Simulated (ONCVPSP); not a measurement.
**Pseudopotential generation for Si: ONCV, PBEsol, scalar-relativistic.**

```json
{"Element": "Si", "Generator": "ONCVPSP 4.0.1", "Type": "optimised norm-conserving Vanderbilt (ONCV)", "Functional": "PBEsol", "Relativity": "scalar-relativistic", "Frozen core": "[Ne]", "Valence charge": "4", "Reference configuration": "3s2 3p2", "Partial waves": "3s: rc 1.45 bohr, ncon 3, nbas 8, qcut 3.6 1/bohr, 2 projectors, debl 3 Ha; 3p: rc 1.60 bohr, ncon 4, nbas 9, qcut 6.1 1/bohr, 2 projectors, debl 3.2 Ha; d scattering state at 0.03 Ha: rc 1.30 bohr, ncon 3, nbas 8, qcut 7.7 1/bohr, 2 projectors, debl 2.6 Ha", "Local potential": "polynomial inside 1.05 bohr (lpopt 5, dvloc0 6 Ha)", "Core correction": "Teter function, fcfact 4.75, rcfact 1.8"}
```

All-electron outer shells of the reference configuration (PBEsol, scalar-relativistic, ld1.x):

| shell | level (eV) | outermost node (bohr) | outermost maximum (bohr) |
| --- | --- | --- | --- |
| 2s | -139.13 | 0.15 | 0.45 |
| 2p | -95.42 | – | 0.39 |
| 3s | -10.77 | 0.72 | 1.80 |
| 3p | -4.06 | 0.72 | 2.17 |

Q: Estimate the cutoffs (Ha) at which the residual kinetic energy of the hardest occupied pseudo-wave falls to 1 and 0.1 mHa per electron.

A: 8.0 Ha and 38 Ha. The cutoffs count occupied waves only; projector 2 of the p channel, the hardest unoccupied one, needs 92 Ha at the loose tolerance.

Q: What does a ghost test show?

A: No bound ghost flagged; GHOST(+) flagged for s at 170.4 eV.

Q: Which valence shell sets the plane-wave cutoff?

A: 3s: 8 Ha for 1 mHa per electron, against 3 Ha for 3p.

Q: Tests: 3s2 3p1; 3s2 3p0; 3s1 3p0; 3s0 3p4. Which has the largest error in its energy relative to the reference configuration, and how large is it?

A: 3s1 3p0, with -384 meV (all-electron minus pseudo) on +57.58 eV.

Run time: the ONCVPSP run behind this needed 2.9 s of wall time on one thread (processor not recorded).
